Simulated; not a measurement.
Values are calculated unless marked as measured or tabulated.
Species: Th. Configuration: [Rn] 6d2 7s2 (the NIST ground configuration).

Level of theory: Dirac Kohn-Sham, PBE, spin-unpolarised, spherical densities, point nucleus; open shells fill j = l - 1/2 first (a radial shooting solver on a logarithmic mesh with Libxc functionals).

Energy parts (hartree):
part                       energy
total                 -26536.5452
kinetic                32189.5396
electron-nucleus      -68196.9173
Hartree                 9930.3852
exchange-correlation    -459.5528

Orbitals (lengths in bohr, moments of r in powers of bohr; r(max) is where P^2 peaks):
| orbital | occ. | eigenvalue (hartree) | r(max) |
|---|---|---|---|
| 1s1/2 | 2 | -4035.685 | 0.008434 |
| 2s1/2 | 2 | -747.4831 | 0.05016 |
| 2p1/2 | 2 | -720.0758 | 0.03601 |
| 2p3/2 | 4 | -593.8460 | 0.04469 |
| 3s1/2 | 2 | -187.2825 | 0.1414 |
| 3p1/2 | 2 | -174.8755 | 0.1311 |
| 3p3/2 | 4 | -145.9623 | 0.1484 |
| 3d3/2 | 4 | -126.2330 | 0.1144 |
| 3d5/2 | 6 | -120.3039 | 0.1190 |
| 4s1/2 | 2 | -47.06757 | 0.3154 |
| 4p1/2 | 2 | -41.52428 | 0.3116 |
| 4p3/2 | 4 | -34.07292 | 0.3455 |
| 4d3/2 | 4 | -25.21956 | 0.3337 |
| 4d5/2 | 6 | -23.84228 | 0.3436 |
| 4f5/2 | 6 | -12.23127 | 0.2942 |
| 4f7/2 | 8 | -11.88018 | 0.2986 |
| 5s1/2 | 2 | -10.34929 | 0.6608 |
| 5p1/2 | 2 | -8.24238 | 0.6821 |
| 5p3/2 | 4 | -6.53603 | 0.7538 |
| 5d3/2 | 4 | -3.46088 | 0.8216 |
| 5d5/2 | 6 | -3.20984 | 0.8455 |
| 6s1/2 | 2 | -1.66720 | 1.415 |
| 6p1/2 | 2 | -1.06173 | 1.548 |
| 6p3/2 | 4 | -0.77491 | 1.735 |
| 7s1/2 | 2 | -0.15921 | 3.541 |
| 6d3/2 | 2 | -0.11969 | 2.379 |
| 6d5/2 | 0 | -0.10096 | 2.492 |

The highest occupied level is 6d3/2 at -3.257 eV. For comparison, the ionisation energy in NIST's Atomic Spectra Database is 6.307 eV (measured). In exact Kohn-Sham theory the highest level is minus the ionisation energy, but local and semilocal functionals leave it too shallow, through self-interaction and a potential that decays too fast; potentials with the right tail come closer. Summed over all electrons, <r^2> = 109.7 bohr^2, which gives a Langevin (diamagnetic) susceptibility term of -86.9 x 10^-6 cm^3/mol. The density falls to 0.001 e/bohr^3 at r = 5.45 bohr.

Beside tabulated values, note that spin-unpolarised runs miss the spin-polarisation part of the exchange energy of open shells.

Cost: the run behind this took 0.28 s on one thread (processor not recorded).
